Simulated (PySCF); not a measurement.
## One molecule, a ladder of functionals, a line

Molecule: SMILES C[O][GeH2][CH]=O, C2H6GeO2.

Bonds (- single, = double, # triple, : aromatic): C1-O2 1.399 Å, O2-Ge3 1.781 Å, Ge3-C4 1.991 Å, C4=O5 1.201 Å. C1 carries H6, H7, H8; Ge3 carries H9, H10; C4 carries H11.

GIAO shieldings (ppm, equivalent atoms averaged) in PySCF on the PBE0-D3(BJ)/def2-SVP geometry, basis pcSseg-2, gas phase, non-relativistic:

```csv
functional,exact exchange (%),σ(C4),σ(C1),σ(O2),σ(Ge3)
BLYP,0,-74.0,114.0,308.1,1363.2
BP86,0,-68.9,118.5,315.6,1373.4
PBE,0,-70.5,118.8,315.8,1382.5
B3LYP,20,-70.2,120.3,325.7,1411.8
PBE0,25,-65.2,126.0,335.6,1443.9
BHandHLYP,50,-63.8,128.2,345.6,1486.1
HF,100,-50.1,139.8,369.3,1609.0
```

(1) Fit each shielding as a line in the percentage of exact exchange.

(2) What does the line predict for mPW1PW91 (25 %), and what does the run give?

Answers

(1) σ(C4) = -71.8 + 0.20 x (rms 2.1 ppm); σ(C1) = 117.3 + 0.23 x (rms 1.9 ppm); σ(O2) = 315.0 + 0.57 x (rms 3.8 ppm); σ(Ge3) = 1373.1 + 2.35 x (rms 7.8 ppm). The functionals also differ in their semilocal parts, which the line can't hold; Hartree–Fock has no correlation at all.

(2) σ(C4): -66.8 predicted, -65.2 computed; σ(C1): 123.0 predicted, 125.4 computed; σ(O2): 329.2 predicted, 334.7 computed; σ(Ge3): 1431.8 predicted, 1438.2 computed ppm.

Cost: 8 timed runs behind this (inputs of 11 atoms) took 29 to 61 s of wall time each (median 57 s), on one thread of Arm Neoverse N1 or Arm Neoverse V1. Of these: HF/pcSseg-2 NMR shielding, 29 s; PBE/pcSseg-2 NMR shielding, 55 s; BHandHLYP/pcSseg-2 NMR shielding, 61 s; mPW1PW91/pcSseg-2 NMR shielding, 61 s. Each time covers all that its run computed. The hosts were shared with other jobs, which can slow a run.
